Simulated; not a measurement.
The program was given this input:
Input:
```yaml
crystal:
  periodic: [false, false, false]
  atoms:
    - {symbol: C, position_ang: [-1.09862696, 0.00303740, -0.02301348]}
    - {symbol: Cl, position_ang: [0.57686873, -0.00159488, 0.01208396]}
    - {symbol: H, position_ang: [-1.60478493, 0.94530203, -0.03926969]}
    - {symbol: H, position_ang: [-1.61022182, -0.93641342, -0.02807665]}
basis:
  gaussian:
    orbitals: STO-3G
hamiltonian:
  xc: r2scan
magnetization: {spin_polarized: true, initial_magnetization: 1}
accuracy: high
```

Problem. Predict the <S^2> from R2SCAN/STO-3G.

Solution. 0.755

Problem. What number of basis functions does R2SCAN/STO-3G give?

Solution. 16

Problem. What total energy does R2SCAN/STO-3G give?

Solution. -493.9062 Eh
